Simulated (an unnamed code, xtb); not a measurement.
One start, two levels: ZrCl4 (intended: SMILES [Cl][Zr]([Cl])([Cl])[Cl]), bond Zr1-Cl3 stretched by 0.5 A.

```xyz
5

Zr    -0.0070    -0.0872    -0.0515
Cl     0.0739     0.3539    -2.2585
Cl     0.2004     2.2679     1.3569
Cl    -1.9624    -1.0869     0.4431
Cl     1.6951    -1.4477     0.5100
```
Charge 0, spin multiplicity 1.

With GFN2-xTB as run in xtb 6.7.1 the first stationary point (minimum) lies 19.1 kcal/mol below the start; the intended bonds are there; point group Td.

Problem. What does PBE0/def2-TZVP with def2 ECPs, restricted as run in the unnamed code give from the same start?

Solution. The same connectivity: the first stationary point (minimum) lies 21.5 kcal/mol below the start; the intended bonds are there; point group Td.
Bond lengths (Å): Zr1–Cl2 2.318, Zr1–Cl3 2.318, Zr1–Cl4 2.318, Zr1–Cl5 2.318; angles (°): Cl2–Zr1–Cl3 109.5, Cl2–Zr1–Cl4 109.5, Cl2–Zr1–Cl5 109.5, Cl3–Zr1–Cl4 109.5, Cl3–Zr1–Cl5 109.5, Cl4–Zr1–Cl5 109.5.  Bonds are judged by distance (1.2 times the sum of covalent radii, 1.32 for bridging hydrogen, 1.5 where pieces are held stiffly; atoms across a flat four-ring of two O, N, S or halogen bridges, and doubly bridged s-block atoms, are not joined).
